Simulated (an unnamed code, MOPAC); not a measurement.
(SiH3SiO1.5)8 cube, neutral singlet in the gas phase. 

Cartesian coordinates (Å):
```xyz
52

Si     2.2637     0.0006     1.6154
Si     0.0147     2.2767     1.5950
Si    -2.2765    -0.0145     1.5953
Si     0.0000    -2.2637     1.6156
Si     2.2632    -0.0130    -1.6149
Si    -0.0003     2.2771    -1.5971
Si    -2.2772     0.0000    -1.5964
Si     0.0134    -2.2633    -1.6145
O      1.3854     1.3847     1.9267
O      1.3378    -1.3374     1.9854
O      2.6737    -0.0421     0.0004
O     -1.3341     1.3343     1.8579
O      0.0442     2.7640    -0.0011
O     -1.3841    -1.3850     1.9260
O     -2.7651    -0.0438    -0.0006
O      0.0430    -2.6745     0.0007
O      1.3387     1.3394    -1.9265
O      1.3826    -1.3824    -1.9853
O     -1.3814     1.3810    -1.8623
O     -1.3391    -1.3388    -1.9248
Si     4.2029    -0.0060     2.9074
H      4.9860    -1.2615     2.6384
H      3.8498     0.0520     4.3679
H      5.0491     1.1869     2.5566
Si    -0.0659     4.1422     2.9888
H     -0.0958     3.6968     4.4254
H     -1.3073     4.9397     2.6959
H      1.1420     5.0105     2.7671
Si    -4.1413     0.0650     2.9902
H     -5.0093    -1.1429     2.7682
H     -4.9394     1.3062     2.6991
H     -3.6946     0.0938     4.4264
Si     0.0052    -4.2022     2.9086
H     -1.2021    -5.0359     2.5760
H     -0.0271    -3.8475     4.3699
H      1.2485    -4.9990     2.6212
Si     4.2016     0.0560    -2.9062
H      5.0480    -1.1556    -2.6269
H      4.9864     1.2932    -2.5651
H      3.8485     0.0849    -4.3679
Si    -0.0027     4.1449    -2.9904
H     -1.2114     4.9943    -2.7070
H     -0.0378     3.7009    -4.4274
H      1.2397     4.9600    -2.7566
Si    -4.1441     0.0012    -2.9908
H     -4.9454    -1.2529    -2.7746
H     -3.6996     0.0607    -4.4264
H     -5.0072     1.1960    -2.6921
Si    -0.0561    -4.2009    -2.9069
H     -0.0848    -3.8462    -4.3682
H     -1.2938    -4.9855    -2.5667
H      1.1550    -5.0482    -2.6284
```
Charge 0, multiplicity 1.

All levels are single points at this geometry (PBE-D3(BJ)/def2-SVP); Pople sets use spherical d functions. Orbital energies aren't observables, and empty levels follow the basis.

PM6 in MOPAC gives gap (eV) = 8.16.

Estimate the gap (eV) from each of these levels: PBE-D3(BJ)/def2-SVP in the unnamed code; PBE0-D3(BJ)/def2-SVP in the unnamed code; AM1 in MOPAC; PM3 in MOPAC; PM7 in MOPAC.


```
level                           gap (eV)
------------------------------  --------
PBE-D3(BJ)/def2-SVP in unnamed      6.16
PBE0-D3(BJ)/def2-SVP in unnamed     8.30
AM1 in MOPAC                        8.80
PM3 in MOPAC                        6.92
PM7 in MOPAC                       10.27
```
